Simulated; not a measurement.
# 1,2-elimination

Start structure (CH5BClN, closed shell), relaxed at PBE0-D4/def2-TZVP:

```csv
atom,x (Å),y (Å),z (Å)
B1,0.0497,-0.2295,-0.4486
Cl2,0.8737,-1.2019,-1.7001
N3,-1.2193,0.2455,-0.7540
H4,-1.6755,0.0645,-1.6315
C5,0.7793,0.0382,0.9077
H6,-1.7552,0.8003,-0.1096
H7,1.7320,0.5468,0.7339
H8,1.0248,-0.9068,1.4010
H9,0.1905,0.6429,1.6015
```

The step: CH₅BClN ([CH3][B]([NH2])[Cl]) → CH₄BN ([CH3][B][NH]) + HCl; bonds formed: Cl2–H4; bonds broken: B1–Cl2, N3–H4. Basis: def2-TZVPP and def2-QZVPP; cores frozen in the correlated methods. Extrapolation: Hartree–Fock as exp(−7.88 √X), correlation as X^−2.97. Energies below are by CCSD(T) at an estimated basis limit (MP2 extrapolated from triple and quadruple zeta, plus CCSD(T) − MP2 in triple zeta).

Task: What are the electronic barrier and the energy of the step, from the start structure to the end structure? (An estimate is asked for; the value comes from the calculation.)

Result: By the calculation: Barrier 64.25 kcal/mol; step energy 49.33 kcal/mol (uphill); reverse barrier, their difference, 14.93 kcal/mol. Barrier and step energy count from the start structure, the reverse barrier from the end structure.

The saddle point: One imaginary mode of 1095i cm⁻¹.
| pair | start (Å) | saddle (Å) | end (Å) |
| --- | --- | --- | --- |
| Cl2–H4 | 2.85 | 1.58 | 1.31 |
| B1–Cl2 | 1.79 | 2.70 | 3.64 |
| N3–H4 | 1.01 | 1.27 | 1.96 |

Zero-point energy (harmonic, PBE0-D4): ZPE is 43.74 kcal/mol at the start and 38.00 kcal/mol at the saddle, so the barrier goes from 64.25 to 58.52 kcal/mol.

First-order rate constant out of the start structure at 698 K by transition-state theory, with harmonic vibrational free energies alone and no tunnelling: ΔA‡ = 56.92 kcal/mol, so k = (kB T/h) exp(−ΔA‡/kB T) ≈ 10^-5 s⁻¹ (an order of magnitude at best: rotation, the number of equivalent paths and anharmonicity are left out).

No T1 diagnostic of these runs exceeds 0.015. The end structure is not quite a true minimum (one mode of 32i cm⁻¹).

Labels in which every atom is bracketed show which atoms are joined, not bond orders.

For scale, one of the runs: CCSD(T)/def2-TZVPP, 205 basis functions, launched by `dft run in.yaml --threads 4 --pin off --events-out ev --progress --plain --max-ram 9574MiB`. Time: 49 s of wall clock on 4 CPU threads of an Arm Neoverse V1; the host was shared. Peak host memory: 2.7 GiB.
